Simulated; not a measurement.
Species: the californium anion Cf-. Configuration: [Rn] 5f11 7s2.

All-electron calculation, scalar-relativistic Kohn-Sham, PBEsol, spin-polarised, spherical densities, point nucleus; open shells are filled with parallel spins first (spin-orbit coupling, left out, can overturn this in heavy ions); hard spherical wall at 4 bohr. Program: a radial shooting solver on a logarithmic mesh with Libxc functionals.

Energy parts (Ry):
part                        energy
total                  -65873.6843
kinetic                 80018.0129
electron-nucleus      -169295.5084
Hartree                 24451.2680
exchange-correlation    -1047.4567

Orbitals (lengths in bohr, moments of r in powers of bohr):
| orbital | occ. | eigenvalue (Ry) | <1/r> | <r^2> |
|---|---|---|---|---|
| 1s down | 1 | -9978.959 | 139.0 | 0.0002170 |
| 1s up | 1 | -9978.959 | 139.0 | 0.0002170 |
| 2s up | 1 | -1911.001 | 32.75 | 0.003217 |
| 2s down | 1 | -1911.000 | 32.75 | 0.003217 |
| 2p up | 3 | -1546.433 | 26.20 | 0.002992 |
| 2p down | 3 | -1546.432 | 26.20 | 0.002992 |
| 3s up | 1 | -490.7774 | 11.98 | 0.02064 |
| 3s down | 1 | -490.7517 | 11.98 | 0.02064 |
| 3p up | 3 | -391.1868 | 10.16 | 0.02279 |
| 3p down | 3 | -391.1596 | 10.16 | 0.02279 |
| 3d up | 5 | -313.7671 | 9.354 | 0.01909 |
| 3d down | 5 | -313.7455 | 9.354 | 0.01909 |
| 4s up | 1 | -128.2485 | 5.243 | 0.09400 |
| 4s down | 1 | -128.2311 | 5.242 | 0.09401 |
| 4p up | 3 | -95.84451 | 4.519 | 0.1120 |
| 4p down | 3 | -95.82950 | 4.519 | 0.1120 |
| 4d up | 5 | -66.38004 | 4.079 | 0.1212 |
| 4d down | 5 | -66.36332 | 4.079 | 0.1212 |
| 4f up | 7 | -36.19660 | 3.741 | 0.1159 |
| 4f down | 7 | -36.17118 | 3.741 | 0.1159 |
| 5s up | 1 | -27.95045 | 2.412 | 0.3878 |
| 5s down | 1 | -27.87123 | 2.415 | 0.3871 |
| 5p up | 3 | -17.64957 | 2.052 | 0.5006 |
| 5p down | 3 | -17.54869 | 2.056 | 0.4995 |
| 5d up | 5 | -7.69686 | 1.717 | 0.6833 |
| 5d down | 5 | -7.57864 | 1.719 | 0.6821 |
| 6s up | 1 | -2.67071 | 1.005 | 1.953 |
| 6s down | 1 | -2.56159 | 0.9994 | 1.972 |
| 6p up | 3 | -0.40048 | 0.7562 | 3.217 |
| 6p down | 3 | -0.32395 | 0.7482 | 3.273 |
| 5f up | 7 | 1.19772 | 1.098 | 1.877 |
| 5f down | 4 | 1.30843 | 1.085 | 1.951 |
| 7s up | 1 | 1.42003 | 0.5081 | 6.775 |
| 6d up | 0 | 1.43026 | 0.5311 | 5.493 |
| 7s down | 1 | 1.45037 | 0.5081 | 6.796 |
| 6d down | 0 | 1.46909 | 0.5259 | 5.555 |
| 7p up | 0 | 2.40184 | 0.5430 | 6.974 |
| 7p down | 0 | 2.43846 | 0.5455 | 6.958 |
| 6f up | 0 | 3.09077 | 0.5569 | 6.874 |
| 6f down | 0 | 3.12385 | 0.5667 | 6.840 |

The highest occupied level is 7s down at 19.733 eV. The configuration is held as typed, so some empty levels lie below it. The density falls to 0.001 e/bohr^3 at r = 3.74 bohr.

Run time: the calculation behind this took 0.41 s of wall time on one thread (processor not recorded).
